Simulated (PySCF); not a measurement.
CH3Te, charge +1, singlet, geometry from GFN2-xTB (a state made from the parent by changing its charge) (all electrons, no relativity); HF/STO-3G (PySCF).

Input for PySCF:
```python
from pyscf import gto, scf

mol = gto.Mole()
mol.atom = '''
    C    -1.78585187   -0.11350895    0.03121048
    Te    0.32967253    0.01682145   -0.00433466
    H    -2.16148071   -0.84754375   -0.69940252
    H    -2.16932593   -0.24143550    1.05604311
    H    -2.09705358    0.89531761   -0.31850103
'''
mol.basis = 'sto-3g'
mol.charge = 1
mol.verbose = 4
mol.build()

mf = scf.RHF(mol)
mf.kernel()
```

**Question.** Write the output that PySCF gives for this input, abridged.

**Answer.** 
```
PySCF version 2.14.0

[INPUT] verbose = 4
[INPUT] num. atoms = 5
[INPUT] num. electrons = 60
[INPUT] charge = 1
[INPUT] spin (= nelec alpha-beta = 2S) = 0
[INPUT] symmetry False subgroup None
[INPUT] Mole.unit = angstrom
[INPUT] Symbol           X                Y                Z      unit          X                Y                Z       unit  Magmom
[INPUT]  1 C     -1.785851870000  -0.113508950000   0.031210480000 AA   -3.374770933342  -0.214500828187   0.058979259416 Bohr   0.0
[INPUT]  2 Te     0.329672530000   0.016821450000  -0.004334660000 AA    0.622990792492   0.031787933518  -0.008191320243 Bohr   0.0
[INPUT]  3 H     -2.161480710000  -0.847543750000  -0.699402520000 AA   -4.084606565430  -1.601625566087  -1.321679213631 Bohr   0.0
[INPUT]  4 H     -2.169325930000  -0.241435500000   1.056043110000 AA   -4.099431882617  -0.456246971747   1.995632253634 Bohr   0.0
[INPUT]  5 H     -2.097053580000   0.895317610000  -0.318501030000 AA   -3.962856934739   1.691905077400  -0.601879717092 Bohr   0.0

nuclear repulsion = 118.147639956623
number of shells = 17
number of NR pGTOs = 105
number of NR cGTOs = 35
basis = sto-3g
ecp = {}

******** <class 'pyscf.scf.hf.RHF'> ********
method = RHF
initial guess = minao
damping factor = 0
level_shift factor = 0
DIIS = <class 'pyscf.scf.diis.CDIIS'>
diis_start_cycle = 1
diis_space = 8
diis_damp = 0
SCF conv_tol = 1e-09
SCF conv_tol_grad = None
SCF max_cycles = 50
direct_scf = True
direct_scf_tol = 1e-13
Set gradient conv threshold to 3.16228e-05
Initial guess from minao.
init E= -6565.83712134441
  HOMO = -0.483213309802674  LUMO = -0.472710197124492  gap/eV = 0.28580
cycle= 1 E= -6585.84085075725  delta_E=  -20  |g|= 0.514  |ddm|=  2.8
  HOMO = -0.451315018028032  LUMO = -0.224686039627192  gap/eV = 6.16689
cycle= 2 E= -6585.97259893443  delta_E= -0.132  |g|= 0.253  |ddm|= 1.19
  HOMO = -0.509710835555867  LUMO = -0.252932692341884  gap/eV = 6.98729
cycle= 3 E= -6585.9960770437  delta_E= -0.0235  |g|= 0.041  |ddm|= 0.388
  HOMO = -0.530228411461498  LUMO = -0.261177731262286  gap/eV = 7.32124
cycle= 4 E= -6585.99809971998  delta_E= -0.00202  |g|= 0.0154  |ddm|= 0.117
  HOMO = -0.527940598051693  LUMO = -0.258960238409036  gap/eV = 7.31933
cycle= 5 E= -6585.99844811215  delta_E= -0.000348  |g|= 0.00256  |ddm|= 0.0641
  HOMO = -0.52737762389783  LUMO = -0.258327711872606  gap/eV = 7.32122
cycle= 6 E= -6585.99845735386  delta_E= -9.24e-06  |g|= 0.000665  |ddm|= 0.0108
  HOMO = -0.527435609166066  LUMO = -0.258314231447432  gap/eV = 7.32317
cycle= 7 E= -6585.99845855256  delta_E= -1.2e-06  |g|= 0.000323  |ddm|= 0.00401
  HOMO = -0.527431527932702  LUMO = -0.258331554419061  gap/eV = 7.32258
cycle= 8 E= -6585.99845892614  delta_E= -3.74e-07  |g|= 2.64e-05  |ddm|= 0.00358
  HOMO = -0.527437011243807  LUMO = -0.258330927760789  gap/eV = 7.32275
cycle= 9 E= -6585.99845892706  delta_E= -9.22e-10  |g|= 4.14e-06  |ddm|= 0.000163
  HOMO = -0.527435892652726  LUMO = -0.25833061303832  gap/eV = 7.32273
Extra cycle  E= -6585.99845892708  delta_E= -1.64e-11  |g|= 1.85e-06  |ddm|= 1.07e-05
converged SCF energy = -6585.99845892708
```
